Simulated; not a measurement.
Someone proposes this structure and relaxes it. H9Si4 (intended: SMILES [SiH2][SiH2][SiH2][SiH3]), torsions set: Si1-Si2-Si3-Si4 = 120 deg, Si2-Si3-Si4-H11 = 0 deg.

```xyz
13

Si     2.8347     1.0884     0.2532
Si     0.8226     0.8633    -0.7868
Si    -0.4119    -1.0082    -0.1748
Si    -2.4986    -0.6640     0.7561
H      3.7282    -0.0769     0.3255
H      3.7262     2.2322     0.0484
H      0.0481     2.0799    -0.4568
H      0.8686     0.9170    -2.2656
H     -0.5132    -1.8985    -1.3445
H      0.4257    -1.7801     0.7605
H     -2.8364     0.7583     0.8665
H     -3.5392    -1.2735    -0.0768
H     -2.6545    -1.2379     2.0952
```
Charge 0, spin multiplicity 2.

Calculation: B3LYP (VWN5)/def2-TZVP, unrestricted as run.

After 39 energy evaluations the energy has fallen by 5.53 kcal/mol and the intended bonds are there. The end point (C1): minimum. The set torsions now read 180, -59°.

Final geometry:
Distances (Å): Si1–Si2 2.340, Si1–H5 1.486, Si1–H6 1.487, Si2–Si3 2.354, Si2–H7 1.486, Si2–H8 1.490, Si3–Si4 2.353, Si3–H9 1.487, Si3–H10 1.487, Si4–H11 1.484, Si4–H12 1.484, Si4–H13 1.484; angles (°): Si2–Si1–H5 113.8, Si2–Si1–H6 114.8, H5–Si1–H6 109.5, Si1–Si2–Si3 111.4, Si1–Si2–H7 108.1, Si1–Si2–H8 111.6, Si3–Si2–H7 109.3, Si3–Si2–H8 109.0, H7–Si2–H8 107.3, Si2–Si3–Si4 112.3, Si2–Si3–H9 109.0, Si2–Si3–H10 109.1, Si4–Si3–H9 109.3, Si4–Si3–H10 109.4, H9–Si3–H10 107.7, Si3–Si4–H11 110.1, Si3–Si4–H12 110.1, Si3–Si4–H13 110.8, H11–Si4–H12 108.5, H11–Si4–H13 108.6, H12–Si4–H13 108.6.

Another start of this set ends 1.03 kcal/mol lower at this level (same bonds; that end against this one: another conformation, both hydrogens of the radical SiH2 end gauche to Si3, against one gauche and one anti; Cs). At the end point <S²> = 0.75. Bonds are judged by distance (1.2 times the sum of covalent radii, 1.32 for bridging hydrogen, 1.5 where pieces are held stiffly; atoms across a flat four-ring of two O, N, S or halogen bridges, and doubly bridged s-block atoms, are not joined).
